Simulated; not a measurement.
Problem. Isoelectronic series with 61 electrons, all held in the configuration [Kr] 4d10 4f14 5s1, which need not be the ground one along the series. Method: Dirac Kohn-Sham, BLYP, spin-unpolarised, spherical densities, finite nucleus; Fermi nuclear charge, rms radius of each element as measured or else 0.836 A^(1/3) + 0.57 fm; computed with a radial shooting solver on a logarithmic mesh with Libxc functionals. Total energies (hartree) and mean radii <r> (bohr) (* marks an orbital that is empty in some or all of the ions):

ion    E (hartree)  5d3/2*  5p3/2*  5p1/2*   5s1/2   4f7/2   4f5/2
At24+  -22684.1517  0.8331  0.7862  0.7352  0.7147  0.4009  0.3961
Rn25+  -23352.0585  0.8105  0.7675  0.7166  0.6977  0.3911  0.3863
Fr26+  -24032.7114  0.7892  0.7496  0.6989  0.6814  0.3818  0.3770
Ac28+  -25432.0677  0.7498  0.7164  0.6659  0.6508  0.3646  0.3599
Th29+  -26150.6446  0.7316  0.7008  0.6504  0.6364  0.3567  0.3520
Pa30+  -26883.1266  0.7144  0.6860  0.6355  0.6226  0.3491  0.3444
U31+   -27627.9809  0.6979  0.6718  0.6213  0.6093  0.3419  0.3372
Np32+  -28387.6436  0.6822  0.6582  0.6076  0.5965  0.3350  0.3303
Pu33+  -29159.8331  0.6673  0.6451  0.5944  0.5842  0.3283  0.3237
Am34+  -29946.7985  0.6529  0.6325  0.5818  0.5723  0.3220  0.3174
Cm35+  -30748.7548  0.6392  0.6205  0.5695  0.5607  0.3160  0.3113
Bk36+  -31564.8075  0.6261  0.6089  0.5577  0.5496  0.3101  0.3055
Cf37+  -32395.5542  0.6135  0.5977  0.5463  0.5389  0.3045  0.2999

Estimate the row of Ra27+.

Solution. E (hartree) -24725.8807; 5d3/2* 0.7690; 5p3/2* 0.7326; 5p1/2* 0.6820; 5s1/2 0.6658; 4f7/2 0.3730; 4f5/2 0.3683.

Timing: 14 timed runs behind this took 0.12 to 2.5 s of wall time each (median 0.12 s), on one thread of Arm Neoverse V2. The hosts were shared, so the times are rough.
